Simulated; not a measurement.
All-electron atom: Ge III in [Ne] 3s2 3p5.5 3d10 4s2 5s0.5 (fractional occupations, a model configuration). Method: Dirac Kohn-Sham, AM05, spin-unpolarised, spherical densities, finite nucleus; open shells fill j = l - 1/2 first; Fermi nuclear charge, rms radius 4.0742 fm; computed with a radial shooting solver on a logarithmic mesh with Libxc functionals.

Unscreened Slater integrals over Kohn-Sham orbitals (eV). Large and small components are both included. Empty in this configuration: 4p1/2.

integral,value
"F0(5s1/2,5s1/2)",5.4612
"F0(5s1/2,4s1/2)",6.8363
"G0(5s1/2,4s1/2)",0.42697
"F0(5s1/2,3d5/2)",7.4272
"G2(5s1/2,3d5/2)",0.26134
"F0(5s1/2,3d3/2)",7.4296
"G2(5s1/2,3d3/2)",0.25930
"F0(5s1/2,4p1/2)",6.6770
"G1(5s1/2,4p1/2)",0.71069
"F0(4s1/2,4s1/2)",13.154
"F0(4s1/2,3d5/2)",16.651
"G2(4s1/2,3d5/2)",1.6674
"F0(4s1/2,3d3/2)",16.664
"G2(4s1/2,3d3/2)",1.6468
"F0(4s1/2,4p1/2)",12.066
"G1(4s1/2,4p1/2)",8.0602
"F0(3d5/2,3d5/2)",35.172
"F2(3d5/2,3d5/2)",16.497
"F4(3d5/2,3d5/2)",10.308
"F0(3d5/2,3d3/2)",35.284
"F2(3d5/2,3d3/2)",16.547
"G2(3d5/2,3d3/2)",16.522
"G4(3d5/2,3d3/2)",10.324
"F0(3d5/2,4p1/2)",14.506
"G3(3d5/2,4p1/2)",1.0481
"F0(3d3/2,3d3/2)",35.397
"F2(3d3/2,3d3/2)",16.599
"F0(3d3/2,4p1/2)",14.515
"G1(3d3/2,4p1/2)",1.1746
"F0(4p1/2,4p1/2)",11.232

Timing: the run behind this took 0.16 s on one thread (processor not recorded).
